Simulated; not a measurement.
Reactions of `F[CH2][SnH2][F]`.

Computed with an electronic-structure code on PBE0-D4/def2-TZVP structures; ΔE is electronic, products minus reactants. CCSD(T)/CBS is the MP2 limit (def2-TZVPP, def2-QZVPP) plus CCSD(T) − MP2 in def2-TZVPP, frozen cores. This one scheme is used for every species, atoms too. DFT in def2-TZVPP. Open shells (•) are unrestricted, without spin–orbit coupling. Spin–orbit coupling would lower the free atoms: a little for C, F; strongly for Sn. def2 core potentials past Kr. For Br, I, Sn outer-core shells are correlated without core-valence functions, so the limit isn't a true one: a few kJ/mol of doubt a bond, and 10 to 20 or more in all where bonds break to atoms. Scalar relativity is left out up to krypton. One conformer a species, not always the lowest.

```csv
reaction,ωB97X-V (kJ/mol)
`F[CH2][SnH2][F]` + HI → `[F][SnH2][I]` + `CF`,-143
`F[CH2][SnH2][F]` + SiH₄ → `F[CH2][SnH2][SiH3]` + H–F,39
`F[CH2][SnH2][F]` + H–F → `[F][SnH2][F]` + `CF`,-99
`F[CH2][SnH2][F]` + H₂ → `[CH3][SnH2][F]` + H–F,-131
`F[CH2][SnH2][F]` + `OC(F)(F)F` → `[F][SnH2][O]C(F)(F)F` + `CF`,-77
`F[CH2][SnH2][F]` → C• + 2 F• + 4 H• + Sn•,2533
`F[CH2][SnH2][F]` + H₂S → `F[CH2][SnH2][SH]` + H–F,4
`F[CH2][SnH2][F]` + HBr → `[F][SnH2][Br]` + `CF`,-139
`F[CH2][SnH2][F]` + `C[SiH](F)N=C=O` → `O=C=[N][SnH2][F]` + `C[SiH](F)CF`,37
`F[CH2][SnH2][F]` + HCl → `[F][SnH2][CH2]Cl` + H–F,-32
```

Question: Give the CCSD(T)/CBS values in the same order. (An estimate is asked.)

Answer: the program gave: -150, 26, -91, -146, -77, 2534, -9, -141, 39, -47 kJ/mol.

Largest T1 diagnostic: 0.016, for `O=C=[N][SnH2][F]`.

Wall-clock times of runs on species here (2 to 11 atoms): PBE0-D4/def2-TZVPP single point (21 runs), 0.05 to 6.5 s each; PBE0-D4/def2-TZVP vibrational analysis (18 runs), 0.15 s to 2.2 min each. They ran on 2 to 4 threads of various AMD EPYC, Arm Neoverse and Intel Xeon processors (where recorded). Some hosts were shared, so the times are rough. The program was a development build.
